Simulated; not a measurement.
Reaction (formal exchange of groups at the Si–Cl bond): `N#C[Si](F)(Cl)Cl` + CH₄ → `C[Si](F)(Cl)C#N` + HCl

Gas-phase electronic energies from the program, PBE0-D4/def2-TZVP geometries. CBS: MP2 limit from def2 TZ/QZ plus the TZ coupled-cluster correction, frozen cores. This one scheme is used for every species. Functionals use def2-TZVPP. HSE06 is defined as in plane-wave codes.

`N#C[Si](F)(Cl)Cl`:

Cartesian coordinates in Å:
```
N 2.124 1.042 -0.728
C 1.144 0.568 -0.356
Si -0.420 -0.195 0.209
F -0.515 0.021 1.764
Cl -0.374 -2.159 -0.196
Cl -1.959 0.723 -0.693
```

CH₄:

Z-matrix (Å, degrees):
```
C
H 1 1.090
H 1 1.090 2 109.5
H 1 1.090 2 109.5 3 -120.0
H 1 1.090 2 109.5 3 120.0
```

`C[Si](F)(Cl)C#N`:

Cartesian coordinates in Å:
```
C -0.781 -0.135 0.995
Si 0.607 0.296 -0.122
F 0.858 1.858 -0.153
Cl 2.337 -0.625 0.394
C 0.230 -0.194 -1.861
N -0.048 -0.527 -2.927
H -1.692 0.380 0.679
H -0.963 -1.211 0.974
H -0.548 0.159 2.020
```

HCl:

```xyz
2

Cl   -0.286    0.463   -0.336
H     0.286   -0.463    0.336
```

Is it downhill or uphill in electronic energy at CCSD(T)/CBS, and by how much? (Best estimate.)

The program gave: Uphill: ΔE = +78.8 kJ/mol.

What do these levels give: PBE-D4, BLYP-D4, PBE0-D4, r2SCANh-D4, HSE06-D4, ωB97M-V, r2SCANh, CAM-B3LYP, CCSD/def2-SVP, SCS-MP2/def2-TZVPP, MP2/CBS(def2), CCSD/CBS(def2)? (Best estimate.)

The calculation gave: PBE-D4 78.9, BLYP-D4 81.9, PBE0-D4 78.3, r2SCANh-D4 82.1, HSE06-D4 78.5, ωB97M-V 78.8, r2SCANh 82.3, CAM-B3LYP 78.1, CCSD/def2-SVP 78.4, SCS-MP2/def2-TZVPP 81.4, MP2/CBS(def2) 84.4, CCSD/CBS(def2) 77.9 kJ/mol.

What do rigid-rotor, harmonic-oscillator terms from PBE0-D4/def2-TZVP frequencies (298.15 K, 1 bar) make of the CCSD(T)/CBS value? (Estimate.)

The calculation gave: ΔZPE = -7.6 kJ/mol, ΔH = +71.8 kJ/mol, ΔS = 8 J/(mol·K), ΔG = +69.5 kJ/mol.

Largest T1 diagnostic among the species: 0.012.

Leaving LDA and LC-ωPBE aside and taking each functional with its dispersion term where it has one, the values, not all of them listed here, spread over 7.7 kJ/mol, from ωB97X-V to B97M-V. LDA lies −4.9 kJ/mol from PBE without D4.

Wall times of runs on species here (2 to 9 atoms): BLYP-D4/def2-TZVPP single point (4 runs), 0.2 to 3.1 s each on 2 to 4 threads; PBE0-D4/def2-TZVPP single point (4 runs), 0.2 to 5.5 s each on 2 to 4 threads; B97M-V/def2-TZVPP single point (4 runs), 0.7 to 12 s each on 2 to 4 threads; wB97X-V/def2-TZVPP single point (4 runs), 0.6 to 11 s each on 2 to 4 threads; wB97M-V/def2-TZVPP single point (4 runs), 0.8 to 16 s each on 2 to 4 threads; PBE0-D4/def2-TZVP vibrational analysis (4 runs), 1.5 s to 1.8 min each on 2 to 4 threads, plus one NVIDIA H100 GPU for one of the runs. The processor was AMD EPYC 7R13 (where recorded). Some hosts and some GPUs were shared, and the program was a development build.
